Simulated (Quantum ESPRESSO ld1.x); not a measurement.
U4+, 88 electrons, occupied as [Xe] 4f14 5d10 5f2 6s1 6p6 6d1 (not the ground configuration). Method: Dirac Kohn-Sham, PBEsol, spin-unpolarised, spherical densities, point nucleus; open shells fill j = l - 1/2 first; computed with ld1.x of Quantum ESPRESSO 7.5.

Unscreened Slater integrals over Kohn-Sham orbitals (eV). Large and small components are both included. Empty in this configuration: 6d5/2, 7p1/2, 7p3/2, 7s1/2.

integral,value
"F0(7p3/2,7p3/2)",6.6321
"F2(7p3/2,7p3/2)",3.6754
"F0(7p3/2,7p1/2)",6.9086
"G2(7p3/2,7p1/2)",3.6317
"F0(7p3/2,7s1/2)",7.2189
"G1(7p3/2,7s1/2)",4.0032
"F0(7p3/2,6d5/2)",7.7126
"F2(7p3/2,6d5/2)",3.2102
"G1(7p3/2,6d5/2)",1.4062
"G3(7p3/2,6d5/2)",1.2271
"F0(7p3/2,6d3/2)",7.7592
"F2(7p3/2,6d3/2)",3.1443
"G1(7p3/2,6d3/2)",1.2562
"G3(7p3/2,6d3/2)",1.1325
"F0(7p1/2,7p1/2)",7.2494
"F0(7p1/2,7s1/2)",7.6411
"G1(7p1/2,7s1/2)",5.0941
"F0(7p1/2,6d5/2)",8.2655
"G3(7p1/2,6d5/2)",1.7923
"F0(7p1/2,6d3/2)",8.3225
"G1(7p1/2,6d3/2)",2.0728
"F0(7s1/2,7s1/2)",8.1453
"F0(7s1/2,6d5/2)",8.9949
"G2(7s1/2,6d5/2)",3.0392
"F0(7s1/2,6d3/2)",9.0711
"G2(7s1/2,6d3/2)",2.8328
"F0(6d5/2,6d5/2)",10.558
"F2(6d5/2,6d5/2)",5.7713
"F4(6d5/2,6d5/2)",3.9370
"F0(6d5/2,6d3/2)",10.708
"F2(6d5/2,6d3/2)",5.8457
"G2(6d5/2,6d3/2)",5.8337
"G4(6d5/2,6d3/2)",3.9796
"F0(6d3/2,6d3/2)",10.868
"F2(6d3/2,6d3/2)",5.9372

Run time: the run behind this needed 2.1 s (wall time) on one thread (processor not recorded).
